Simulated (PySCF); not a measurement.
A GIAO shielding run with PySCF 2.14.0 with density-fitted response routines (density fitting, non-relativistic, gas phase) on SMILES FC(F)=[C](F)[GeH]1[CH2]C=C[CH2]1, C6H7F3Ge:

```
$ OMP_NUM_THREADS=1 python probes_run.py task.json out

{"job": {"kind": "nmr", "xc": "PBE0", "basis": "pcSseg-1"}, "charge": 0, "multiplicity": 1}
F      1.509191    -0.955901     1.558523
C      2.349963    -0.892723     0.549354
F      3.535996    -1.330794     0.879815
C      1.987903    -0.429002    -0.648608
F      2.918800    -0.403598    -1.615706
Ge     0.190632     0.218832    -1.058260
C     -0.393169     1.636751     0.175109
C     -1.509348     0.969425     0.929478
C     -1.886944    -0.281241     0.625168
C     -1.206099    -1.039892    -0.479812
H      0.207312     0.577990    -2.550762
H      0.423311     1.956678     0.843440
H     -0.734928     2.540149    -0.357129
H     -2.011443     1.516889     1.735189
H     -2.698996    -0.763015     1.181366
H     -1.903209    -1.289108    -1.297418
H     -0.781335    -1.994477    -0.128309
```

Hardware: 1 thread of an Arm Neoverse V2, shared host. The job also computes population analyses, field gradients, ring-centre shieldings.

Problem. How large is the calculation?

Solution. 102 electrons, 229 basis functions and 1259 auxiliary functions.

Problem. How long does it take, and how much memory does it need?

Solution. 52 s of wall time, with 12 SCF cycles and 5 response iterations; peak memory 1.1 GiB. Times on a shared host scatter by some tens of per cent.

Problem. And these other runs on the same molecule and hardware: GIAO shielding at wB97X-D/pcSseg-1?

Solution. wB97X-D/pcSseg-1: 229 functions, 51 s.
